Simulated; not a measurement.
C12H28Al2Cl2⁻, that is (iPr2Al-mu-Cl)2 with one electron more. The state is a doublet with charge -1. Geometry r2SCAN-D4/def2-SVP, that of the neutral singlet.

```
atom   x (Å)   y (Å)   z (Å)
 Al1   0.068  -1.433   0.532
  C2  -1.467  -2.537  -0.013
  C3  -2.362  -2.880   1.187
  C4  -0.991  -3.809  -0.732
  C5   1.629  -2.089   1.538
  C6   2.627  -2.770   0.585
  C7   2.337  -1.063   2.431
 Cl8  -0.753   0.557   1.450
 Al9  -0.195   1.688  -0.521
 C10   1.179   3.035  -0.118
 C11   2.381   2.512   0.676
 C12   0.535   4.246   0.577
 C13  -1.835   2.017  -1.555
 C14  -1.472   2.625  -2.921
 C15  -2.755   0.801  -1.716
Cl16   0.829  -0.246  -1.340
 H17  -2.067  -1.943  -0.728
 H18  -1.816  -3.458   1.955
 H19  -2.765  -1.979   1.680
 H20  -3.227  -3.500   0.884
 H21  -1.844  -4.432  -1.062
 H22  -0.389  -3.585  -1.629
 H23  -0.374  -4.445  -0.071
 H24   1.205  -2.880   2.195
 H25   2.159  -3.555  -0.035
 H26   3.084  -2.038  -0.105
 H27   3.455  -3.247   1.141
 H28   3.165  -1.528   2.998
 H29   1.656  -0.597   3.163
 H30   2.778  -0.247   1.833
 H31   1.546   3.372  -1.111
 H32   2.886   1.675   0.165
 H33   3.137   3.303   0.837
 H34   2.077   2.152   1.675
 H35  -0.292   4.681  -0.011
 H36   1.271   5.054   0.748
 H37   0.127   3.975   1.567
 H38  -2.388   2.789  -0.979
 H39  -2.376   2.891  -3.501
 H40  -0.898   1.912  -3.541
 H41  -0.865   3.542  -2.828
 H42  -2.255  -0.008  -2.278
 H43  -3.068   0.383  -0.745
 H44  -3.674   1.058  -2.275
```

Single mean-field runs in def2-TZVP are fitted with def2-universal-jkfit. At PBE-D4/def2-TZVP, PBE0-D4/def2-TZVP, ωB97M-V/def2-TZVP the highest occupied level of the charge -1 doublet lies above zero (up to 2.50 eV). By energy differences it is unbound by 0.81 eV (vertical, against the charge 0 singlet, at PBE-D4/def2-TZVP) and held by the finite basis.

Estimate the α-spin orbital energies around the gap (eV) with PBE-D4/def2-TZVP, PBE0-D4/def2-TZVP, ωB97M-V/def2-TZVP.


```csv
orbital,PBE-D4/def2-TZVP,PBE0-D4/def2-TZVP,ωB97M-V/def2-TZVP
HOMO−5,-4.35,-5.74,-8.04
HOMO−4,-3.32,-4.58,-6.87
HOMO−3,-2.97,-4.18,-6.38
HOMO−2,-2.18,-3.34,-5.54
HOMO−1,-2.07,-3.22,-5.39
HOMO,2.50,2.29,1.37
LUMO,2.75,3.48,4.92
LUMO+1,3.05,3.81,5.30
LUMO+2,3.39,4.12,5.52
LUMO+3,3.60,4.36,5.83
LUMO+4,3.71,4.50,6.02
LUMO+5,3.87,4.68,6.16
β HOMO,-2.06,-3.22,-5.39
β LUMO,2.85,3.64,4.94
```

Wall-clock times with 44 atoms in the input: PBE-D4/def2-TZVP single point, 7.5 s; PBE0-D4/def2-TZVP single point, 12 s; wB97M-V/def2-TZVP single point, 23 s. They ran on one NVIDIA H100 GPU, with 2 threads of AMD EPYC 7R13. Launch command: `dft run in.yaml --threads 2 --pin off --events-out ev --progress --plain --max-ram 32768MiB --backend cuda --devices 0, --max-vram 18GiB`. The times give a sense of scale, and aren't a controlled comparison. The hosts and some GPUs were shared, and the program was a development build.
